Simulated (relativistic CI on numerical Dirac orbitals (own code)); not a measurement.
Calculated at this level of theory: Dirac-Coulomb-Breit CI, orbitals from a KLI potential per configuration, model QED, unscaled Slater integrals (own radial code, finite nucleus).

The strongest absorption lines from the ground level of an ion, among the configurations computed and to levels below about 412 eV (vacuum wavelength in Å, gf): 30.420 (1.9), 30.470 (0.06), 30.521 (0.06), 30.661 (0.12), 30.701 (0.062), 30.730 (0.77), 30.878 (0.052), 31.034 (0.051).

(1) Which ion is it?
A. Sg57+
B. No51+
C. No53+
D. No55+

Results:

(1) C. No53+ has 49 electrons and the ground level 4s²4p⁶4d¹⁰4f³ ⁴I°9/2; the strongest line goes to 4s²4p⁶4d⁹4f⁴ ⁴I9/2. The pattern of lines fixes the number of electrons, and along that sequence the line energies rise steadily with the charge (about as its square where n changes within one kind of shell, about linearly where n is kept but much faster in heavy ions where fine structure, which grows about as Z⁴, sets the gap, and irregularly where shells cross), which fixes Z. Configurations outside the model, such as inner-shell arrays, can give stronger lines. At this charge energies of transitions that change n are usually good to better than 1 %, and those within a shell (Δn = 0) to a few per cent.

LS names give the leading component of a level, which can be under half, so a name can repeat, a term be missing and a line seem to break the LS rules.

The run behind this took 3.2 s on one thread (processor not recorded).
